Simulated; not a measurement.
Results of a calculation; reference values are marked as such.
Neutral copernicium, configuration [Rn] 5f14 6d8 7s2 7d2 (a chosen configuration; the ground configuration is not known).

Code: a radial shooting solver on a logarithmic mesh with Libxc functionals. Model: Dirac Kohn-Sham, LDA (Slater exchange, Perdew-Wang correlation), spin-unpolarised, spherical densities, finite nucleus; open shells fill j = l - 1/2 first; Fermi nuclear charge, rms radius 6.07 fm (estimated from 0.836 A^(1/3) + 0.57 fm).

Energy parts (hartree):
part                        energy
total                  -47332.2132
kinetic                 67507.6516
electron-nucleus      -131006.1753
Hartree                 16845.8828
exchange-correlation     -679.5722

Orbitals (lengths in bohr, moments of r in powers of bohr; <r^-3> diverges for s and p1/2; r(90%) holds 90 % of the orbital's charge):
\begin{tabular}{lrrrrr}
orbital & occ. & eigenvalue (hartree) & <r^2> & r(90%) & <r^-3> \\ \hline
1s1/2 & 2 & -7026.978 & 0.0001412 & 0.0188 & - \\
2s1/2 & 2 & -1427.757 & 0.002003 & 0.0652 & - \\
2p1/2 & 2 & -1392.859 & 0.001286 & 0.0549 & - \\
2p3/2 & 4 & -994.9182 & 0.002434 & 0.0728 & 74070 \\
3s1/2 & 2 & -382.5327 & 0.01325 & 0.159 & - \\
3p1/2 & 2 & -364.9997 & 0.01154 & 0.151 & - \\
3p3/2 & 4 & -268.8560 & 0.01751 & 0.184 & 20130 \\
3d3/2 & 4 & -240.8103 & 0.01281 & 0.163 & 3650 \\
3d5/2 & 6 & -224.3626 & 0.01432 & 0.171 & 2427 \\
4s1/2 & 2 & -109.3136 & 0.05966 & 0.329 & - \\
4p1/2 & 2 & -100.6557 & 0.05773 & 0.327 & - \\
4p3/2 & 4 & -73.28063 & 0.08186 & 0.387 & 5895 \\
4d3/2 & 4 & -59.66292 & 0.07766 & 0.383 & 1047 \\
4d5/2 & 6 & -55.23907 & 0.08451 & 0.399 & 670.4 \\
4f5/2 & 6 & -37.35184 & 0.07236 & 0.381 & 182.5 \\
4f7/2 & 8 & -36.05081 & 0.07536 & 0.388 & 165.2 \\
5s1/2 & 2 & -28.56454 & 0.2305 & 0.639 & - \\
5p1/2 & 2 & -24.67627 & 0.2387 & 0.654 & - \\
5p3/2 & 4 & -16.81309 & 0.3356 & 0.774 & 1685 \\
5d3/2 & 4 & -11.11733 & 0.3791 & 0.833 & 269.9 \\
5d5/2 & 6 & -10.00499 & 0.4135 & 0.871 & 169.0 \\
6s1/2 & 2 & -5.48802 & 0.9620 & 1.31 & - \\
6p1/2 & 2 & -4.08657 & 1.098 & 1.41 & - \\
5f5/2 & 6 & -3.29965 & 0.5741 & 1.06 & 33.83 \\
5f7/2 & 8 & -3.06675 & 0.6025 & 1.09 & 30.04 \\
6p3/2 & 4 & -2.45208 & 1.669 & 1.74 & 327.6 \\
6d3/2 & 4 & -0.85279 & 2.815 & 2.33 & 33.86 \\
7s1/2 & 2 & -0.72521 & 5.566 & 3.20 & - \\
6d5/2 & 4 & -0.71877 & 3.226 & 2.50 & 19.81 \\
7d3/2 & 2 & -0.04464 & 53.14 & 10.3 & 1.052 \\
7d5/2 & 0 & -0.04043 & 58.95 & 10.8 & 0.6391 \\
\end{tabular}

The highest occupied level is 7d3/2 at -1.215 eV. The density falls to 0.001 e/bohr^3 at r = 5.21 bohr. Summed over all electrons, <r^2> = 169.6 bohr^2, which gives a Langevin (diamagnetic) susceptibility term of -134 x 10^-6 cm^3/mol.

Time and hardware: the calculation behind this needed 0.24 s (wall time) on one thread (processor not recorded).
